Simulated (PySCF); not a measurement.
# Continuum solvent and chemical shifts

Structure with atom numbers: `[CH3:1][O:2][c:3]1[cH:4][cH:5][c:6]([C:7]([CH3:8])=[O:9])[cH:10][cH:11]1`. Hydrogens are named by the atom that carries them.

GIAO PBE0/pcSseg-1 in PySCF 2.14 on one PBE0-D3(BJ)/def2-SVP conformer, non-relativistic, equivalent nuclei averaged. Solvents enter as an IEF-PCM continuum (chloroform with ε = 4.7, dimethylsulfoxide with ε = 46.8) around the gas-phase geometry. Shifts are referred to TMS computed in the same medium.

In chloroform, δ in ppm: C7 200.7, C3 169.7, C5/C10 137.8, C6 132.6, C4/C11 117.9, C1 55.3, C8 28.8, H(C5)/H(C10) 8.22, H(C4)/H(C11) 7.07, H(C1) 3.86, H(C8) 2.60. Dipole moment 4.04 D.

**Question.** How does each δ change in the more polar medium?

**Answer.** 
```tsv
atoms	environment	Δδ, dimethylsulfoxide
C7	ketone carbonyl carbon	+1.9
C3	aromatic carbon bearing oxygen	+0.7
C5/C10	aromatic CH	+0.5
C6	substituted aromatic carbon	+0.1
C4/C11	aromatic CH	+0.6
C1	methyl carbon bonded to O	+0.5
C8	methyl carbon α to a carbonyl	+0.7
H(C5)/H(C10)	hydrogen on an aromatic CH	+0.05
H(C4)/H(C11)	hydrogen on an aromatic CH	+0.09
H(C1)	hydrogen on a methyl carbon bonded to O	+0.05
H(C8)	hydrogen on a methyl carbon α to a carbonyl	+0.06
```

Changes are relative to chloroform. The dipole moment becomes 4.32 D in dimethylsulfoxide.

**Question.** Which nuclei move most (in ppm), and what does the model miss?

**Answer.** C7 (ketone carbonyl carbon, +1.9 ppm) in dimethylsulfoxide. A continuum only polarises the solute; specific hydrogen bonds, the anisotropy of aromatic solvents and changes of geometry or conformer are outside it.

Of two timed runs behind this (PBE0/pcSseg-1 NMR shielding; inputs of 21 atoms), the shorter needed 59 s of wall time and the longer 61 s, on one thread of Arm Neoverse V1. The hosts were shared with other jobs, which can slow a run.
